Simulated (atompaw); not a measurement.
PBE PAW (atompaw) dataset for Fr, scalar-relativistic all-electron reference.

- Element: Fr
- Generator: atompaw 4.2.0.5
- Type: PAW
- Functional: PBE
- Relativity: scalar-relativistic
- Frozen core: [Xe] 4f14 5d10 6s2
- Valence charge: 7
- Reference configuration: 6p6 6d0 7s0 7p0 (charge +1)
- Partial waves: 7s (bound, empty): rc 3.00 bohr; 7s channel at 0.35 Ry: rc 3.00 bohr; 6p (bound): rc 3.00 bohr; 7p (bound, empty): rc 3.00 bohr; 6d (bound, empty): rc 3.00 bohr; 6d channel at 1.95 Ry: rc 3.00 bohr
- Local potential: bessel scheme, radius 2.10 bohr
- Core correction: smooth core density matched at 2.20 bohr
- Augmentation charge: sinc compensation charge, radius 2.45 bohr; PAW radius 3.00 bohr; waves and projectors: custom polynom gramschmidtortho

All-electron outer shells of the reference configuration (PBE, scalar-relativistic, ld1.x):

```tsv
shell	level (eV)	outermost node (bohr)	outermost maximum (bohr)
6s	-33.74	0.88	1.58
6p	-17.41	1.01	1.93
7s	-5.94	2.10	4.14
6d	-4.06	1.28	3.27
7p	-3.34	2.70	5.52
```

Q: Estimate the cutoffs (Ry, on a coarse ladder) from which the occupation-weighted sum of valence levels, in a spherical-Bessel basis at the reference potential, stays within 10 and 1 mRy of its value at 400 Ry.

A: 8 Ry and 12 Ry.

Q: Does the potential have ghost states?

A: Ghost state, extra bound levels that the all-electron valence spectrum of the same l lacks: s at -34.2 eV. A true bound ghost makes a file unfit for plane-wave use.

Q: Is the overlap operator S = 1 + Σ q|β⟩⟨β| positive definite (Bessel basis up to 400 Ry)?

A: Yes: its lowest eigenvalue is 0.42 (s channel).

The atompaw run behind this needed 16 s (wall time) on one thread (processor not recorded).
